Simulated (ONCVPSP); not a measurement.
## How hard is this Cd (Z = 48) ONCV potential?

cadmium, optimised norm-conserving Vanderbilt (ONCV), made with ONCVPSP 4.0.1 (PBE, fully relativistic). Core [Ar] 3d10, reference 4s2 4p6 4d10 5s2. Waves: 4s+5s: rc 1.35 bohr, ncon 3, nbas 7, qcut 11.7 1/bohr, 2 projectors; 4p: rc 0.95 bohr, ncon 3, nbas 8, qcut 8.1 1/bohr, 3 projectors, debl 2.5 Ha; 4d: rc 1.40 bohr, ncon 4, nbas 8, qcut 13.6 1/bohr, 1 projector; f scattering state at 0.03 Ha: rc 1.50 bohr, ncon 3, nbas 6, qcut 6.4 1/bohr, 2 projectors, debl 2.5 Ha. Local part: polynomial inside 0.75 bohr (lpopt 5, dvloc0 0 Ha). Core correction: none.

Open shells are filled in proportion to 2j + 1.

Q: For each optimised wave give the share of its norm inside rc, the residual kinetic energy above qcut (Ha) and the cutoffs (Ha) for errors of 10, 1, 0.1 and 0.01 mHa per electron.

A:

| wave | norm inside rc | residual KE | 10 mHa | 1 mHa | 0.1 mHa | 0.01 mHa |
| --- | --- | --- | --- | --- | --- | --- |
| 4s | 0.929 | 2.7e-08 | 34.8 | 43.5 | 51.0 | 56.7 |
| 5s | 0.042 | 6.0e-09 | 26.1 | 36.9 | 45.6 | 52.8 |
| 4p j=3/2 | 0.520 | 5.6e-03 | 28.7 | 152.2 | 315.7 | not reached |
| p projector 2 j=3/2 | 0.033 | 6.9e-04 | 11.7 | 30.3 | 103.1 | 338.6 |
| p projector 3 j=3/2 | 0.045 | 2.0e-03 | 14.8 | 38.8 | 124.2 | 334.5 |
| 4p j=1/2 | 0.558 | 5.6e-03 | 28.1 | 158.2 | 322.0 | not reached |
| p projector 2 j=1/2 | 0.033 | 6.8e-04 | 12.4 | 29.9 | 97.2 | 332.4 |
| p projector 3 j=1/2 | 0.044 | 2.0e-03 | 15.7 | 38.2 | 118.8 | 321.2 |
| 4d j=5/2 | 0.650 | 9.9e-09 | 30.8 | 41.5 | 51.5 | 60.5 |
| 4d j=3/2 | 0.663 | 1.0e-08 | 31.6 | 42.3 | 52.3 | 61.1 |
| f projector 1 j=7/2 | 0.000 | 1.8e-04 | 0.0 | 0.1 | 82.7 | not reached |
| f projector 2 j=7/2 | 0.335 | 3.0e-01 | 85.4 | 123.1 | not reached | not reached |
| f projector 1 j=5/2 | 0.000 | 1.8e-04 | 0.0 | 0.1 | 82.7 | not reached |
| f projector 2 j=5/2 | 0.336 | 3.1e-01 | 85.4 | 123.1 | not reached | not reached |

The occupied waves need 158 Ha and 322 Ha for 1 and 0.1 mHa. Rows with under 1 % of the norm inside rc give no meaningful cutoff. Note: no bound ghost flagged; GHOST(+) flagged for s at 9.4 eV, f7/2 at 353.3 eV, f5/2 at 355.0 eV, p3/2 at 553.7 eV, p1/2 at 592.9 eV.

The ONCVPSP run behind this needed 6.4 s (wall time) on one thread (processor not recorded).
